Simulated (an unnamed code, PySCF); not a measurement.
1-chloro-2-methylprop-1-ene (C4H7Cl), SMILES C(C)(=CCl)C. Atoms are numbered in the order given.

```xyz
12

C      2.2324     0.3107     0.3735
C      0.7491     0.3538     0.1579
C      0.0973     1.6962     0.2410
C      0.0887    -0.7834    -0.0932
Cl    -1.6178    -0.8916    -0.3620
H      2.6350    -0.7091     0.2964
H      2.4929     0.7094     1.3684
H      2.7518     0.9427    -0.3665
H     -0.9848     1.6377     0.0697
H      0.5348     2.3834    -0.5025
H      0.2730     2.1487     1.2313
H      0.5886    -1.7528    -0.1489
```
Charge 0, spin multiplicity 1.

Geometry: PBE0-D3(BJ)/def2-SVP.

Two levels are set side by side: PBE-D3(BJ)/def2-SVP (unnamed code) and PBE0-D3(BJ)/def2-SVP (unnamed code). Each level has its own optimised geometry; the coordinates shown are those of the second. Frequencies come from the Hessian of PySCF at each geometry. Differences are taken from unrounded values.

```json
[
 {"quantity": "mean bond length (Å)", "PBE0-D3(BJ)": "1.251", "PBE-D3(BJ)": "1.260", "PBE-D3(BJ) minus PBE0-D3(BJ)": "0.009"},
 {"quantity": "bond C1–C2 (Å)", "PBE0-D3(BJ)": "1.499", "PBE-D3(BJ)": "1.507", "PBE-D3(BJ) minus PBE0-D3(BJ)": "0.007"},
 {"quantity": "bond C2–C3 (Å)", "PBE0-D3(BJ)": "1.495", "PBE-D3(BJ)": "1.501", "PBE-D3(BJ) minus PBE0-D3(BJ)": "0.007"},
 {"quantity": "bond C2–C4 (Å)", "PBE0-D3(BJ)": "1.339", "PBE-D3(BJ)": "1.351", "PBE-D3(BJ) minus PBE0-D3(BJ)": "0.012"},
 {"quantity": "bond C4–Cl5 (Å)", "PBE0-D3(BJ)": "1.731", "PBE-D3(BJ)": "1.744", "PBE-D3(BJ) minus PBE0-D3(BJ)": "0.013"},
 {"quantity": "bond C1–H6 (Å)", "PBE0-D3(BJ)": "1.099", "PBE-D3(BJ)": "1.107", "PBE-D3(BJ) minus PBE0-D3(BJ)": "0.008"},
 {"quantity": "bond C1–H7 (Å)", "PBE0-D3(BJ)": "1.103", "PBE-D3(BJ)": "1.112", "PBE-D3(BJ) minus PBE0-D3(BJ)": "0.009"},
 {"quantity": "bond C1–H8 (Å)", "PBE0-D3(BJ)": "1.103", "PBE-D3(BJ)": "1.112", "PBE-D3(BJ) minus PBE0-D3(BJ)": "0.009"},
 {"quantity": "bond C3–H9 (Å)", "PBE0-D3(BJ)": "1.097", "PBE-D3(BJ)": "1.105", "PBE-D3(BJ) minus PBE0-D3(BJ)": "0.008"},
 {"quantity": "bond C3–H10 (Å)", "PBE0-D3(BJ)": "1.103", "PBE-D3(BJ)": "1.111", "PBE-D3(BJ) minus PBE0-D3(BJ)": "0.009"},
 {"quantity": "bond C3–H11 (Å)", "PBE0-D3(BJ)": "1.103", "PBE-D3(BJ)": "1.111", "PBE-D3(BJ) minus PBE0-D3(BJ)": "0.009"},
 {"quantity": "bond C4–H12 (Å)", "PBE0-D3(BJ)": "1.092", "PBE-D3(BJ)": "1.100", "PBE-D3(BJ) minus PBE0-D3(BJ)": "0.008"},
 {"quantity": "highest harmonic wavenumber (cm⁻¹)", "PBE0-D3(BJ)": "3230", "PBE-D3(BJ)": "3134", "PBE-D3(BJ) minus PBE0-D3(BJ)": "-96"},
 {"quantity": "mean harmonic wavenumber (cm⁻¹)", "PBE0-D3(BJ)": "1451", "PBE-D3(BJ)": "1403", "PBE-D3(BJ) minus PBE0-D3(BJ)": "-48"},
 {"quantity": "zero-point energy (kcal/mol)", "PBE0-D3(BJ)": "62.21", "PBE-D3(BJ)": "60.15", "PBE-D3(BJ) minus PBE0-D3(BJ)": "-2.06"}
]
```

Exact exchange shortens and stiffens bonds; PBE has none. Differences between two approximate levels are no errors against the true value.
